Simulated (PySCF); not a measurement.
Species: Cu(NCMe)(NH2), C₂H₅CuN₂ (singlet state).
Bonds: Cu1–N2, Cu1–N8, N2–C3, C3–C4. Hydrogens: H5, H6, H7 on C4; H9, H10 on N8.

Computed, not measured: TDDFT B3LYP/def2-SVPD, vertical, gas phase, core orbitals frozen in the response (PySCF). Isolated species at its PBE0-D3(BJ)/def2-SVP geometry, gas phase.

Orbital energies (eV): HOMO-3 -6.93, HOMO-2 -6.93, HOMO-1 -5.98, HOMO -4.77, LUMO -0.92, LUMO+1 -0.85, LUMO+2 -0.58.

Problem. Among the lowest singlets, which states do these configurations lead, and at what energies: HOMO→LUMO, HOMO-1→LUMO+2, HOMO-3→LUMO+1, HOMO-1→LUMO+1, HOMO→LUMO+2, HOMO-1→LUMO, HOMO→LUMO+1, HOMO-3→LUMO?

Solution. 

```tsv
state	leading configuration	weight	Δε (eV)	E (eV)	E − Δε (eV)	f	other configurations
S1	HOMO→LUMO	0.99	3.85	3.02	-0.83	0.0025	–
S2	HOMO→LUMO+1	0.90	3.92	3.32	-0.60	0.061	–
S3	HOMO→LUMO+2	0.93	4.19	3.64	-0.55	0.017	–
S4	HOMO-1→LUMO	0.99	5.07	4.00	-1.07	0.0098	–
S5	HOMO-1→LUMO+1	0.93	5.13	4.09	-1.04	0.032	–
S7	HOMO-1→LUMO+2	0.81	5.40	4.73	-0.68	0.0044	H-2→L (12%)
S8	HOMO-3→LUMO	0.71	6.02	4.74	-1.28	0.0000	H-4→L+1 (18%), H-2→L+1 (9%)
S12	HOMO-3→LUMO+1	0.70	6.09	4.86	-1.22	0.0002	H-4→L (21%)
```

E − Δε runs from -1.28 to -0.55 eV. Among themselves, these states come in the order of their orbital differences. Δε is the difference of the two orbital energies.

H and L stand for HOMO and LUMO. The other states: S6 4.40 eV, f 0.048, H→L+3 (90%); S9 4.74 eV, f 0.0002, H-4→L (56%), H-3→L+1 (27%), H-2→L (14%); S10 4.77 eV, f 0.0001, H-2→L+1 (78%), H-4→L+1 (19%); S11 4.85 eV, f 0.0012, H-4→L+1 (53%), H-3→L (19%), H→L+4 (18%); S13 4.93 eV, f 0.018, H→L+4 (78%); S14 5.03 eV, f 0.070, H-2→L (41%), H-5→L+1 (28%), H-4→L (11%); S15 5.20 eV, f 0.0018, H-5→L (95%).

Problem. Pair triplets and singlets of the same leading configuration (75% or more in both) and give the splittings.

Solution. 

```json
{"configuration": "HOMO→LUMO+1", "triplet": "T1", "E(T) (eV)": "2.91", "singlet": "S2", "E(S) (eV)": "3.32", "E(S) − E(T) (eV)": "+0.42"}
{"configuration": "HOMO→LUMO", "triplet": "T2", "E(T) (eV)": "2.96", "singlet": "S1", "E(S) (eV)": "3.02", "E(S) − E(T) (eV)": "+0.07"}
{"configuration": "HOMO→LUMO+2", "triplet": "T3", "E(T) (eV)": "3.55", "singlet": "S3", "E(S) (eV)": "3.64", "E(S) − E(T) (eV)": "+0.09"}
{"configuration": "HOMO-1→LUMO", "triplet": "T4", "E(T) (eV)": "3.83", "singlet": "S4", "E(S) (eV)": "4.00", "E(S) − E(T) (eV)": "+0.17"}
```

The 4 triplets are Tamm–Dancoff values, the singlets full response.

Summed over the main configurations (up to three a state, each over 8%) of all 15 singlets, the electron leaves HOMO with weight 4.69, HOMO-1 with weight 2.73, HOMO-3 with weight 1.87 and HOMO-4 with weight 1.79.

Time and hardware: the TDDFT B3LYP/def2-SVPD run behind this (10 atoms in its input) took 45 s (wall time) on one thread of Arm Neoverse N1, with a peak memory of 0.76 GiB. The host was shared, so the time is rough.
